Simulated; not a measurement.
Reaction (substitution at a C–C bond): `CCC(C)(O)CC` + `CN[SiH](N)F` → `CN(C)[SiH](N)F` + `CCC(C)(C)O`

Calculated with an electronic-structure code (gas phase, PBE0-D4/def2-TZVP geometries, no zero-point term in ΔE). CCSD(T)/CBS adds triple-zeta CCSD(T) − MP2 to the extrapolated MP2 energy (def2 sets, frozen cores). DFT in def2-TZVPP. B3LYP here is the variant with VWN-RPA as its local correlation; programs differ in this. Each species was taken in one conformer, which may not be the lowest.

```
             level  ΔE (kJ/mol)  difference from CCSD(T)/CBS
            PBE-D4         21.9                         -5.2
          B3LYP-D4         21.8                         -5.3
           ωB97X-V         24.6                         -2.5
            B2PLYP         23.5                         -3.6
               PBE         21.7                         -5.4
            r2SCAN         24.3                         -2.8
              PBE0         23.9                         -3.2
   CCSD/def2-TZVPP         26.0                         -1.1
SCS-MP2/def2-QZVPP         26.1                         -1.0
    CCSD/CBS(def2)         27.5                          0.4
       CCSD(T)/CBS         27.1                            0
```

Largest T1 diagnostic among the species: 0.011.

CCSD(T)/CBS has its own doubt, a few kJ/mol and more with outer-core shells, so smaller differences from it don't rank the levels.

Wall times of runs on species here (12 to 21 atoms): PBE0-D4/def2-TZVPP single point (4 runs), 1.6 to 2.4 s each on 2 to 4 threads, plus one NVIDIA H100 GPU for 3 of the runs; PBE0-D4/def2-TZVP vibrational analysis, 85 s on 4 threads. They ran on AMD EPYC 7R13 or Intel Xeon 6975P-C. The hosts and some GPUs were shared, so the times are rough. The program was a development build.
